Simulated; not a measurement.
Reaction (ligand exchange at a B–C bond): `NB(Cl)CF` + NH₃ → `NB(N)Cl` + `CF`

Calculated with an electronic-structure code (gas phase, PBE0-D4/def2-TZVP geometries, no zero-point term in ΔE). CBS: MP2 limit from def2 TZ/QZ plus the TZ coupled-cluster correction, frozen cores. This one scheme is used for every species. Functionals use def2-TZVPP. B3LYP here is the variant with VWN-RPA as its local correlation; programs differ in this. HSE06 is defined as in plane-wave codes. One conformer a species, not always the lowest.

`NB(Cl)CF`:

```xyz
9

N     0.943    0.664    0.897
B     0.394    0.228   -0.301
Cl    1.242    0.576   -1.810
C    -0.943   -0.616   -0.323
F    -1.603   -0.568   -1.538
H     0.499    0.520    1.787
H     1.824    1.146    0.945
H    -1.643   -0.280    0.452
H    -0.711   -1.669   -0.109
```

NH₃:

```xyz
4

N     0.271   -0.032   -0.070
H     0.150    0.045    0.932
H    -0.127    0.802   -0.483
H    -0.293   -0.815   -0.379
```

`NB(N)Cl`:

```xyz
8

N    -0.251    1.150    0.479
B     0.283    0.078   -0.253
N    -0.135   -1.257   -0.133
Cl    1.590    0.438   -1.422
H     0.080    2.089    0.358
H    -0.985    1.051    1.156
H     0.277   -1.991   -0.678
H    -0.859   -1.559    0.493
```

`CF`:

```xyz
5

C    -0.006   -0.010    0.060
F     0.134    0.223   -1.290
H    -0.059   -1.088    0.233
H    -0.924    0.467    0.412
H     0.855    0.408    0.586
```

```csv
level,ΔE (kJ/mol),difference from CCSD(T)/CBS
LDA (SPW92),-96.5,0.2
PBE-D4,-91.7,5.0
revPBE-D4,-91.1,5.6
BLYP-D4,-95.0,1.7
r2SCAN-D4,-97.4,-0.7
B97M-V,-95.2,1.5
PBE0-D4,-96.4,0.3
B3LYP-D4,-98.9,-2.2
r2SCANh-D4,-98.7,-2.0
r2SCAN0-D4,-100.5,-3.8
HSE06-D4,-96.5,0.2
BHLYP-D4,-103.9,-7.2
CAM-B3LYP-D4,-101.2,-4.5
ωB97X-V,-96.9,-0.2
B2PLYP,-100.4,-3.7
PBE,-92.9,3.8
revPBE,-92.1,4.6
BLYP,-97.0,-0.3
r2SCAN,-97.8,-1.1
PBE0,-97.6,-0.9
B3LYP,-100.7,-4.0
r2SCAN0,-101.0,-4.3
HSE06,-97.5,-0.8
CAM-B3LYP,-102.4,-5.7
LC-ωPBE,-100.0,-3.3
RPA@PBE/def2-TZVPP,-92.6,4.1
HF/def2-SVP,-115.6,-18.9
CCSD/def2-SVP,-103.4,-6.7
CCSD(T)/def2-SVP,-101.6,-4.9
HF/def2-TZVPP,-111.3,-14.6
MP2/def2-TZVPP,-99.9,-3.2
SCS-MP2/def2-TZVPP,-100.4,-3.7
CCSD/def2-TZVPP,-98.0,-1.3
CCSD(T)/def2-TZVPP,-96.1,0.6
HF/def2-QZVPP,-111.9,-15.2
MP2/def2-QZVPP,-100.4,-3.7
SCS-MP2/def2-QZVPP,-101.1,-4.4
HF/CBS(def2),-112.0,-15.3
MP2/CBS(def2),-100.5,-3.8
CCSD/CBS(def2),-98.7,-2.0
CCSD(T)/CBS,-96.7,0
```

What do rigid-rotor, harmonic-oscillator terms from PBE0-D4/def2-TZVP frequencies (298.15 K, 1 bar) make of the CCSD(T)/CBS value? (Best estimate.)

The calculation gave: ΔZPE = +3.0 kJ/mol, ΔH = -95.3 kJ/mol, ΔS = -4 J/(mol·K), ΔG = -94.0 kJ/mol. Modes under 50 cm⁻¹ make the entropy rough.

Largest T1 diagnostic among the species: 0.011.

In def2-TZVPP, CCSD(T) changes the Hartree–Fock value by +15.2 kJ/mol (the triples alone add +2.0 kJ/mol) and MP2 changes it by +11.4 kJ/mol. From PBE to PBE0 (25 % exact exchange), in def2-TZVPP and without D4, ΔE moves by −4.6 kJ/mol. At CCSD(T), def2-SVP lies −4.9 kJ/mol from the extrapolated value and def2-TZVPP +0.6 kJ/mol.

CCSD(T)/CBS has its own doubt, a few kJ/mol and more with outer-core shells, so smaller differences from it don't rank the levels.

Wall times of runs on species here (4 to 9 atoms): HSE06-D4/def2-TZVPP single point, 0.65 s on 2 threads; PBE0-D4/def2-TZVPP single point (4 runs), 0.46 to 4.1 s each on 2 to 4 threads; LC-wPBE/def2-TZVPP single point (3 runs), 0.75 to 3.4 s each on 2 to 4 threads; r2SCAN0-D4/def2-TZVPP single point (4 runs), 0.86 to 6.5 s each on 2 to 4 threads; PBE0-D4/def2-TZVP relaxation (4 runs), 2.4 to 66 s each on 2 to 4 threads; PBE0-D4/def2-TZVP vibrational analysis (4 runs), 7.5 s to 2.9 min each on 2 to 4 threads. They ran on various AMD EPYC and Arm Neoverse processors (where recorded). Some hosts were shared, and the program was a development build.
